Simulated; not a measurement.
Neutral terbium, configuration [Xe] 4f9 6s1.5 7s0.5 (fractional occupations, a model configuration). All-electron calculation, scalar-relativistic Kohn-Sham, exchange-only PBE, spin-polarised, spherical densities, finite nucleus; open shells are filled with parallel spins first (spin-orbit coupling, left out, can overturn this in heavy ions); Fermi nuclear charge, rms radius 5.06 fm. Program: a radial shooting solver on a logarithmic mesh with Libxc functionals.

Unscreened Slater integrals over Kohn-Sham orbitals (cm^-1). They are taken over the spin-up orbitals.

integral    value
F0(7s,7s)   16725
F0(7s,6s)   21259
G0(7s,6s)  997.37
F0(7s,4f)   22689
G3(7s,4f)  226.51
F0(7s,5p)   22423
G1(7s,5p)  425.83
F0(6s,6s)   49350
F0(6s,4f)   64539
G3(6s,4f)  2277.2
F0(6s,5p)   62073
G1(6s,5p)  4446.9
F0(4f,4f)  234230
F2(4f,4f)  108010
F4(4f,4f)   67164
F6(4f,4f)   48155
F0(4f,5p)  150630
F2(4f,5p)   52311
G2(4f,5p)   29065
G4(4f,5p)   21911
F0(5p,5p)  126430
F2(5p,5p)   67640

Derived for the open shells (J is the average intra-shell exchange parameter used in DFT+U). 4f: F4/F2 = 0.622, F6/F2 = 0.446, J = (286 F2 + 195 F4 + 250 F6)/6435 = 8707 cm^-1.

Run time: the calculation behind this needed 0.46 s (wall time) on one thread (processor not recorded).
